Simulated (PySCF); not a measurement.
3-methylindole, C9H9N.
Bonds: C1–C2, C2–C3 (aromatic), C3–N4 (aromatic), N4–C5 (aromatic), C5–C6 (aromatic), C6–C7 (aromatic), C7–C8 (aromatic), C8–C9 (aromatic), C9–C10 (aromatic), C2–C10 (aromatic), C5–C10 (aromatic). Hydrogens: H11, H12, H13 on C1; H14 on C3; H15 on N4; H16 on C6; H17 on C7; H18 on C8; H19 on C9.

Probes without a nucleus sit at each ring's centroid and 1 Å off its mean plane on both sides; NICS is minus the shielding there, NICSzz its component along the normal. Level: GIAO PBE0/pcSseg-1 (PySCF, non-relativistic, gas phase) on the GFN2-xTB geometry, one conformer.

Ring bond lengths (Å), with Mayer bond orders in brackets: C2–C3 1.363 (1.59), C3–N4 1.372 (1.13), N4–C5 1.364 (1.05), C5–C10 1.416 (1.20), C10–C2 1.430 (1.27); C5–C6 1.389 (1.36), C6–C7 1.378 (1.50), C7–C8 1.398 (1.38), C8–C9 1.376 (1.50), C9–C10 1.394 (1.34), C10–C5 1.416 (1.20).

Give the NICS values of each ring in ppm.

| ring | type | NICS(0) | NICS(1), two faces | NICS(1)zz, two faces | rms pucker (Å) | centre to ring atoms, mean (Å) |
| --- | --- | --- | --- | --- | --- | --- |
| C2–C3–N4–C5–C10 | 5-membered ring with N; formal bonds all aromatic | -12.8 | -11.3 / -11.3 | -28.3 / -28.3 | 0.00 | 1.18 |
| C5–C6–C7–C8–C9–C10 | 6-membered carbocycle; formal bonds all aromatic | -10.3 | -12.0 / -12.0 | -30.3 / -30.2 | 0.00 | 1.39 |

What do they say, and how far can they be read as aromaticity?

- C2–C3–N4–C5–C10: mean NICS(1)zz -28.3 ppm, shielded. For a flat ring without four-coordinate atoms the NICS criterion counts such a value as aromatic, though in fused rings the probe also feels the neighbouring ring.
- C5–C6–C7–C8–C9–C10: mean NICS(1)zz -30.3 ppm, shielded. The ring is flat and has no four-coordinate atom; by the NICS criterion it is aromatic, though in fused rings the probe also feels the neighbouring ring.

And the bond-length index? HOMA = 1 − mean of α(R − Ropt)² over the ring bonds, with Krygowski's 1993 parameters (CC: Ropt 1.388 Å, α 257.7 Å⁻²; CN: Ropt 1.334 Å, α 93.52 Å⁻²).

- C2–C3–N4–C5–C10: HOMA 0.79; the largest term is that of C10–C2, α(R − Ropt)² = 0.46. The geometric and the magnetic index point the same way.
- C5–C6–C7–C8–C9–C10: HOMA 0.95 = 1 − EN − GEO, with mean bond length 1.392 Å, EN = α(Ropt − mean)² = 0.004 and GEO = α × variance = 0.046. The geometric and the magnetic index point the same way.

At the second NICS(1) probe listed for ring C2–C3–N4–C5–C10, 1 Å off the ring, what do the in-plane components average?

The isotropic value is a third of the trace: (3 × -11.3 − (-28.3))/2 = -2.8 ppm.

Give the inner angles of the rings and the Hirshfeld charges of the ring atoms.

- C2–C3–N4–C5–C10: C2 106.4° (-0.036 e), C3 110.3° (-0.026 e), N4 108.8° (-0.079 e), C5 107.6° (+0.032 e), C10 106.9° (-0.033 e); sum 540.0° against 540° for a flat convex ring.
- C5–C6–C7–C8–C9–C10: C5 121.8° (+0.032 e), C6 117.6° (-0.073 e), C7 121.3° (-0.062 e), C8 121.4° (-0.069 e), C9 118.7° (-0.057 e), C10 119.3° (-0.033 e); sum 720.0° against 720° for a flat convex ring.

The PBE0/pcSseg-1 NMR shielding run behind this (19 atoms in its input) needed 63 s of wall time on one thread (processor not recorded).
